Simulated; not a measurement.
Reaction (redistribution): `[GeH3][SiH2][GeH2][GeH3]` + `C#[C][GeH2][SiH3]` → `[SiH3][GeH2][GeH2][SiH2][GeH3]` + `C#[C][GeH3]`

Isolated molecules relaxed with PBE0-D4/def2-TZVP; ΔE leaves out vibrations. CCSD(T)/CBS adds triple-zeta CCSD(T) − MP2 to the extrapolated MP2 energy (def2 sets, frozen cores). DFT in def2-TZVPP. For Ge outer-core shells are correlated without core-valence functions, which leaves a few kJ/mol of doubt a bond. Scalar relativity is left out up to krypton. Each species was taken in one conformer, which may not be the lowest.

| level | ΔE (kcal/mol) |
| --- | --- |
| PBE-D4 | -1.6 |
| r2SCAN-D4 | -1.5 |
| HF/def2-TZVPP | -0.1 |
| HF/def2-QZVPP | 0.0 |

(1) What does CCSD(T)/CBS give? (An estimate is asked.)

Largest T1 diagnostic among the species: 0.013.

## Answers

(1) The program gave: -1.9 kcal/mol. The listed levels differ from it by 0.3, 0.4, 1.8, 1.9 kcal/mol.

In def2-TZVPP, CCSD(T) changes the Hartree–Fock value by −1.7 kcal/mol (the triples alone add −0.3 kcal/mol) and MP2 changes it by −2.0 kcal/mol. The D4 term adds −1.6 kcal/mol with B3LYP and −1.0 kcal/mol with PBE0; it sums over pairs of atoms, weighted by their polarisabilities, and B3LYP, whose exchange is more repulsive, gets the larger term.

B3LYP here is the variant with VWN-RPA as its local correlation; programs differ in this.

CCSD(T)/CBS has its own doubt, a few kJ/mol and more with outer-core shells, so smaller differences from it don't rank the levels.

Wall times of runs on species here (7 to 17 atoms): PBE-D4/def2-TZVPP single point (4 runs), 1.6 to 2.4 s each on 2 to 4 threads, plus one NVIDIA H100 GPU for 2 of the runs; PBE0-D4/def2-TZVP vibrational analysis (2 runs), 76 s to 5.2 min each on 2 to 3 threads, plus one NVIDIA H100 GPU for one of the runs. The processor was Arm Neoverse V1 (where recorded). Some hosts and some GPUs were shared, so the times are rough. The program was a development build.
